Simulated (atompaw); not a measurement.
# Scattering properties, PAW (atompaw) potential for actinium

```json
{
  "Element": "Ac",
  "Generator": "atompaw 4.2.0.5",
  "Type": "PAW",
  "Functional": "LDA (PW92)",
  "Relativity": "scalar-relativistic",
  "Frozen core": "[Xe] 4f14 5d10",
  "Valence charge": "11",
  "Reference configuration": "5f0 6s2 6p6 6d0 7s0 7p0 (charge +3)",
  "Partial waves": "6s (bound): rc 2.75 bohr; 7s (bound, empty): rc 3.00 bohr; 6p (bound): rc 2.30 bohr; 7p (bound, empty): rc 3.00 bohr; 6d (bound, empty): rc 3.00 bohr; 6d channel at 0.85 Ry: rc 3.00 bohr; 5f (bound, empty): rc 3.00 bohr; 5f channel at -0.65 Ry: rc 1.55 bohr",
  "Local potential": "vpsmatchnc scheme with l = 4 at 1 Ry, radius 2.65 bohr",
  "Core correction": "smooth core density matched at 1.55 bohr",
  "Augmentation charge": "besselshape compensation charge, radius 2.75 bohr; PAW radius 3.00 bohr; waves and projectors: custom polynom2 7 10 vanderbiltortho"
}
```

The phase is arctan(r·u′/u) with u = r·R(r), unwrapped; energies in Ry, scanned from -7 to 5 Ry. A pole is an energy at which the radial function vanishes at the test radius. The pseudo phase is shifted by a multiple of π to meet the all-electron one at the reference energy, and phase errors are pseudo minus all-electron; the curves can meet again beyond the range given. Levels narrower than the energy grid can be missing from the lists of poles.

For each channel, where are the poles, and over which energies does the pseudopotential scatter like the atom?

| channel | radius (bohr) | reference energy (Ry) | poles, all-electron | poles, pseudo | unbroken range about the reference energy with phases within 0.05 rad | phase error 1 Ry above the reference energy (rad) |
| --- | --- | --- | --- | --- | --- | --- |
| s | 3.01 | -1.51 | -4.49, 1.45 | -4.49, 0.94 | below 1.1 | -0.019 |
| p | 3.01 | -1.10 | -2.72, 3.24 | -2.74, -1.34, 3.92 | -1.3 to -0.6 | +0.351 |
| d | 3.01 | -1.55 | -0.45 | -0.45, 1.60 | below 1.4 | -0.002 |
| f | 3.01 | -1.56 | -1.36, 2.73 | -1.36, 0.11 | below -0.3 | -0.001 |

Note: ghost states, extra bound levels that the all-electron valence spectrum of the same l lacks: s at -96.8 eV, p at -18.5 eV. A true bound ghost makes a file unfit for plane-wave use.

Phases in the f channel:

```csv
E (Ry),all-electron,pseudo
-7.00,1.433,1.428
-6.52,1.427,1.421
-6.04,1.420,1.414
-5.56,1.412,1.405
-5.08,1.403,1.395
-4.60,1.391,1.383
-4.12,1.376,1.367
-3.64,1.357,1.347
-3.16,1.330,1.319
-2.68,1.286,1.274
-2.20,1.187,1.173
-1.72,0.315,0.294
-1.24,-1.663,-1.666
-0.76,-1.849,-1.850
-0.28,-2.051,-2.088
0.20,-2.598,-4.918
0.68,-3.874,-5.384
1.16,-4.386,-6.179
1.64,-4.556,-7.074
2.12,-4.643,-7.438
2.60,-4.699,-7.596
3.08,-4.744,-7.682
3.56,-4.787,-7.738
4.04,-4.836,-7.779
4.52,-4.904,-7.811
5.00,-5.027,-7.838
```

The atompaw run behind this took 20 s on one thread (processor not recorded).
